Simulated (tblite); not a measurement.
Compound: C5H4ClFO.
Numbering: `[CH2:1]=[CH:2]/[CH:3]=[C:4](/[Cl:5])[C:6](=[O:7])[F:8]` (hydrogens: H9, H10 on C1; H11 on C2; H12 on C3)

Computed with GFN2-xTB (tblite), gas phase: L-BFGS steps from a force-field or distance-geometry start until the largest atomic force falls under 0.01 eV/Å.

Step 0: E = -708.4040 eV
```
atom  x, y, z in Å  |  force x, y, z in eV/Å
C1     -2.3590   -0.1579    0.0337   -0.887   0.231  -0.066
C2     -1.0516   -0.3572    0.0954    0.932  -0.626   0.281
C3     -0.0684    0.6620   -0.2052   -1.412   0.111  -0.124
C4      1.2629    0.5856   -0.1834    1.498  -0.780   0.298
Cl5     2.1978    1.9782   -0.5975    0.136   0.049  -0.025
C6      2.0603   -0.6201    0.1978   -1.115  -1.659   0.516
O7      1.6271   -1.7048    0.5320    0.484   1.900  -0.595
F8      3.4076   -0.4934    0.1736   -0.392   0.508  -0.169
H9     -3.0559   -0.9582    0.2804    0.237   0.356  -0.119
H10    -2.8011    0.7954   -0.2582    0.177  -0.326   0.090
H11    -0.7037   -1.3481    0.4105    0.102   0.505  -0.189
H12    -0.5148    1.6178   -0.5053    0.240  -0.268   0.102
```

Step 1: E = -708.4286 eV
```
atom  x, y, z in Å  |  force x, y, z in eV/Å
C1     -2.3717   -0.1546    0.0328    0.810  -0.196   0.068
C2     -1.0383   -0.3661    0.0995   -0.841   0.204  -0.005
C3     -0.0885    0.6636   -0.2070    1.015  -0.345   0.046
C4      1.2842    0.5745   -0.1791   -0.682  -0.236   0.116
Cl5     2.1998    1.9789   -0.5979    0.101  -0.107   0.024
C6      2.0444   -0.6438    0.2052    0.598   2.528  -0.770
O7      1.6340   -1.6776    0.5235   -1.169  -2.404   0.730
F8      3.4020   -0.4861    0.1712   -0.153   0.421  -0.139
H9     -3.0525   -0.9532    0.2787   -0.025   0.114  -0.043
H10    -2.7985    0.7908   -0.2569    0.031  -0.001  -0.009
H11    -0.7022   -1.3409    0.4078    0.273  -0.011  -0.019
H12    -0.5114    1.6139   -0.5038    0.041   0.033   0.001
```

**Question.** Estimate the geometry and energy of step 2. (The exact step hangs on the optimiser's Hessian estimate; all steps are aligned on step 1, rigid shifts and turns removed.)

**Answer.** E = -708.4843 eV, largest force 0.535 eV/Å
```
atom  x, y, z in Å  |  force x, y, z in eV/Å
C1     -2.3668   -0.1558    0.0332    0.274  -0.054   0.024
C2     -1.0433   -0.3655    0.0998   -0.205   0.099   0.020
C3     -0.0828    0.6611   -0.2069    0.439  -0.254   0.027
C4      1.2813    0.5715   -0.1778   -0.378  -0.070   0.060
Cl5     2.2007    1.9781   -0.5977    0.076  -0.107   0.024
C6      2.0473   -0.6269    0.2000   -0.275  -0.436   0.144
O7      1.6257   -1.6933    0.5283   -0.069   0.385  -0.128
F8      3.4002   -0.4821    0.1699   -0.273   0.394  -0.131
H9     -3.0524   -0.9517    0.2782   -0.001   0.116  -0.042
H10    -2.7980    0.7903   -0.2568    0.064  -0.046   0.005
H11    -0.7000   -1.3403    0.4074    0.241   0.027  -0.029
H12    -0.5107    1.6138   -0.5036    0.106  -0.055   0.026
```

The energy changes by -0.0557 eV. The first-order estimate −F·Δx gives -0.1206 eV and the mean of the old and new forces, exact on a quadratic surface, -0.0580 eV. The step makes an angle of 7° with the force vector and moves no atom by more than 0.018 Å.
